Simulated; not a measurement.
**Energy profile**

The step: C₂H₇AlO ([CH3][Al]([CH3])[OH]) + NH₃ → CH₆AlNO ([CH3][Al]([NH2])[OH]) + CH₄; bonds formed: C2–H5; dative contacts that become bonds: Al1–N6; bonds broken: Al1–C2, H5–N6 (atoms numbered as in the saddle structure below).

```
15
angstrom
Al -0.4359 0.3244 -0.1492
C 1.3632 0.0784 1.0479
C -0.0194 -0.1918 -1.9841
O -1.1731 1.8092 0.2805
H 0.1404 -0.6299 1.2657
N -1.1202 -1.0012 1.0279
H 1.5201 0.2835 2.1101
H 1.6596 1.0118 0.5451
H 2.0700 -0.6888 0.7254
H 0.4557 -1.1766 -2.0361
H 0.6627 0.5169 -2.4646
H -0.9231 -0.2340 -2.6008
H -1.1391 2.5969 -0.2563
H -1.7960 -0.7355 1.7317
H -1.2650 -1.9633 0.7566
```

Electronic energies by CCSD(T) at an estimated basis limit (MP2 extrapolated from triple and quadruple zeta, plus CCSD(T) − MP2 in triple zeta), on PBE0-D4/def2-TZVP structures; C2H10AlNO, closed shell; no counterpoise correction. Program: an electronic-structure code. Basis: def2-TZVPP and def2-QZVPP. Cores are frozen in the correlated methods. Extrapolation: Hartree–Fock as exp(−7.88 √X), correlation as X^−2.97.

Problem. Give the profile in kcal/mol, counted from the separated reactants. (An estimate is asked for; the value comes from the calculation.)

Solution. By the calculation:
```
                                                                                                                                          point  kcal/mol
separated: C2H7AlO (linked as [CH3][Al]([CH3])[OH]; Al1, C2, C3, O4, H7, H8, H9, H10, H11, H12, H13; singlet) + NH3 (H5, N6, H14, H15; singlet)      0.00
                                                                                                                                start structure    -25.45
                                                                                                                                         saddle      8.25
                                                                                                                                  end structure    -24.81
separated: CH6AlNO (linked as [CH3][Al]([NH2])[OH]; Al1, C3, O4, N6, H10, H11, H12, H13, H14, H15; singlet) + CH4 (C2, H5, H7, H8, H9; singlet)    -23.17
```

The T1 diagnostic stays at or below 0.011.

The step is the kind of exchange with an N–H group that builds nitride films in atomic layer and chemical vapour deposition.

For scale, one of the runs: CCSD(T)/def2-TZVPP, 306 basis functions, launched by `dft run in.yaml --threads 8 --pin off --events-out ev --progress --plain --max-ram 19148MiB`. The run took 2.8 min on 8 CPU threads of a Oxide Virtual Turin-like (shared host), with 11 GiB of host memory at its peak.
